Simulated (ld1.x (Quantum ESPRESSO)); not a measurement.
# curium (Cm): RRKJ pseudisation with LDA (PZ), scalar-relativistic reference atom.

ld1.x (Quantum ESPRESSO) 7.5 input, shortened:

```
&input
   title='Cm', zed=96., rel=1, dft='PZ', iswitch=3,
   config='[Rn] 5f7 6d1 7s1.5 7p0'
 /
 &inputp
   pseudotype=2, tm=.false., lloc=0,
   nlcc=.false.
 /
4
6P  2  1   6.00   0.00  2.75  2.75  0.0
6D  3  2   1.00   0.00  4.05  4.05  0.0
5F  4  3   7.00   0.00  1.05  1.05  0.0
6S  1  0   2.00   0.00  2.30  2.30  0.0
 &test
   configts(1)='5f7 6s2 6p6 6d1 7s1.5 7p0'
 /
```

Occupied shells without a wave of their own: 7s. They enter only through the test configuration that unscreens the potential.

Problem. Does the generator finish with these settings?

Solution. Yes, a potential is produced.

Problem. What does a ghost test show?

Solution. No extra level below or beside the all-electron valence levels (p, d, f, s tested).

No test is counted, since the test run did not reproduce the reference configuration.

Timing: the run behind this took 6.9 s (wall time) on one thread (processor not recorded).
